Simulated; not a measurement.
A set of 12 reactions (hydrolysis), with CCSD(T)/CBS values in kJ/mol:

| reaction | ΔE |
| --- | --- |
| `[CH3][Ti-]1([OH])([Cl])[O]C=CC=[O+]1` + H₂O → `[CH3][Ti]([OH])([OH])[Cl]` + `O=C/C=C\O` | 47.9 |
| `[CH3][In]([CH3])[O][SiH3]` + H₂O → `[CH3][In]([CH3])[OH]` + `O[SiH3]` | 31.0 |
| `[NH2][AlH][AlH][GeH3]` + H₂O → `[NH2][AlH][OH]` + `[AlH2][GeH3]` | -124.2 |
| `C=C[SiH](S)Cl` + H₂O → `C=C[SiH](O)Cl` + H₂S | -38.3 |
| `CC(C)[CH2][Ge]([Cl])([Cl])[Cl]` + H₂O → `[OH][Ge]([Cl])([Cl])[Cl]` + `CC(C)C` | -16.8 |
| `C/C=C\[SiH2]Cl` + H₂O → `O/C=C/[SiH2]Cl` + CH₄ | 14.7 |
| `CCOC(C)F` + H₂O → `CC(F)OCO` + CH₄ | 18.3 |
| `B[SiH](Br)C=O` + H₂O → `B[SiH](O)C=O` + HBr | 7.4 |
| `CC(N)CO` + H₂O → `CC(N)O` + CH₃OH | 43.1 |
| `FC(Cl)O[SiH3]` + H₂O → `OC(Cl)O[SiH3]` + H–F | -4.4 |
| `[CH3][Nb](=[NH])([NH2])[NH2]` + H₂O → `[NH]=[Nb]([NH2])([NH2])[OH]` + CH₄ | -145.5 |
| `C[SiH](S)Br` + H₂O → `O[SiH](S)Br` + CH₄ | -97.0 |

Program: an electronic-structure code. Geometries: PBE0-D4/def2-TZVP. ΔE: electronic, gas phase. CCSD(T)/CBS adds triple-zeta CCSD(T) − MP2 to the extrapolated MP2 energy (def2 sets, frozen cores). This one scheme is used for every species. Double bonds are as drawn, so ΔE can hold a change between cis and trans. Functionals use def2-TZVPP. B3LYP here is the variant with VWN-RPA as its local correlation; programs differ in this. def2 core potentials past Kr. For Br, Ge, In, Nb, Ti outer-core shells are correlated without core-valence functions, which leaves a few kJ/mol of doubt a bond. Scalar relativity is left out up to krypton. Each species was taken in one conformer, which may not be the lowest.

Question: Give the mean, mean absolute and largest difference (level minus CCSD(T)/CBS, kJ/mol) for: PBE-D4, r2SCAN-D4, B3LYP-D4, ωB97X-V, ωB97M-V, PBE, PBE0, B3LYP, HF/def2-TZVPP, MP2/def2-TZVPP, SCS-MP2/def2-TZVPP, SCS-MP2/def2-QZVPP, HF/CBS(def2), CCSD/CBS(def2). (Estimate.)

Answer: Computed: 
```
             level   mean  mean absolute  largest
            PBE-D4   -3.2            9.2    -23.2
         r2SCAN-D4   -8.0            9.1    -18.2
          B3LYP-D4   -7.6            8.5    -13.3
           ωB97X-V   -7.8            8.7    -16.1
           ωB97M-V   -6.9            7.7    -13.9
               PBE   -7.3           11.8    -33.5
              PBE0   -5.8            8.6    -24.5
             B3LYP  -14.0           15.3    -28.3
     HF/def2-TZVPP  -15.3           16.6    -37.5
    MP2/def2-TZVPP   -2.7            3.3    -12.5
SCS-MP2/def2-TZVPP   -6.1            6.1    -14.0
SCS-MP2/def2-QZVPP   -4.3            4.3    -14.1
      HF/CBS(def2)  -15.3           16.7    -38.9
    CCSD/CBS(def2)   -1.3            1.6     -3.7
```

The largest T1 diagnostic in the set is 0.023, for `[CH3][Ti-]1([OH])([Cl])[O]C=CC=[O+]1` (customary mark 0.02).

CCSD(T)/CBS is a level of theory with its own doubt, and the functionals carry their triple-zeta basis error, so these figures describe this set and don't rank the functionals.

Wall-clock times of runs on species here (2 to 17 atoms): PBE-D4/def2-TZVPP single point (34 runs), 0.2 to 15 s each on 2 to 5 threads, plus one NVIDIA H100 GPU for 4 of the runs; r2SCAN-D4/def2-TZVPP single point (34 runs), 0.45 to 16 s each on 2 to 5 threads, plus one NVIDIA H100 GPU for 4 of the runs; CCSD(T)/def2-QZVPP single point (7 runs), 0.75 to 87 s each on 2 threads, plus one NVIDIA H100 GPU for one of the runs; wB97M-V/def2-TZVPP single point (34 runs), 0.55 to 20 s each on 2 to 5 threads, plus one NVIDIA H100 GPU for 4 of the runs; PBE0-D4/def2-TZVP relaxation (34 runs), 0.6 to 96 s each on 2 to 5 threads, plus one NVIDIA H100 GPU for 4 of the runs; PBE0-D4/def2-TZVP vibrational analysis (30 runs), 0.8 s to 5.6 min each on 2 to 4 threads, plus one NVIDIA H100 GPU for 2 of the runs. They ran on various AMD EPYC, Arm Neoverse and Intel Xeon processors (where recorded). Some hosts and some GPUs were shared, and the program was a development build.
